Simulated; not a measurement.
Coulomb parameter of the 4d shell of the technetium ion Tc3+ in the model configuration [Kr] 4d2.5 5s1.5, as a second difference U = [E(n + 0.5) + E(n - 0.5) - 2 E(n)] / (0.5)^2 with all orbitals relaxed. "Bare": the charge of the atom changes with n. "Screened": the 5s shell takes up the change at fixed total charge, which measures U(4d,4d) + U(5s,5s) - 2 U(4d,5s). Calculated with a radial shooting solver on a logarithmic mesh with Libxc functionals: Dirac Kohn-Sham, PBE, spin-unpolarised, spherical densities, finite nucleus; open shells are shared between the two j in proportion to 2j + 1; Fermi nuclear charge, rms radius 4.4112 fm. Estimate both.

Answer. U(bare) = 13.866 eV, U(screened by 5s) = 1.874 eV.

Timing: 5 timed runs behind this needed 0.09 to 0.1 s of wall time each (median 0.1 s), on one thread (processor not recorded).
